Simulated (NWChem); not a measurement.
System: BH$_{5}$S; SMILES of its parts B.S

```xyz
7

B      0.0095    -1.4340     0.0000
H      0.6165    -1.6560     1.0165
H      0.6165    -1.6560    -1.0165
H     -1.1625    -1.6971     0.0000
S      0.0887     0.6370     0.0000
H     -0.7689     0.9938     0.9811
H     -0.7689     0.9938    -0.9811
```
Atoms are numbered in this order, from 1.

Computed with NWChem. Pople sets run with spherical d functions. Structure relaxed at the B3LYP/6-31G* (spherical d) level. Ions are spin-unrestricted doublets at the neutral geometry; other ion states weren't tried.

For level PBE/6-31+G*:

| Property | Result |
|---|---|
| vertical ionisation energy, ΔSCF (eV) | 10.61 |
| −ε(HOMO) (eV) | 7.02 |

Problem. Estimate the same quantities for level BHandHLYP/6-31+G*.

Solution. The vertical ionisation energy, ΔSCF (eV) is 11.07 and the −ε(HOMO) (eV) comes out as 9.72.
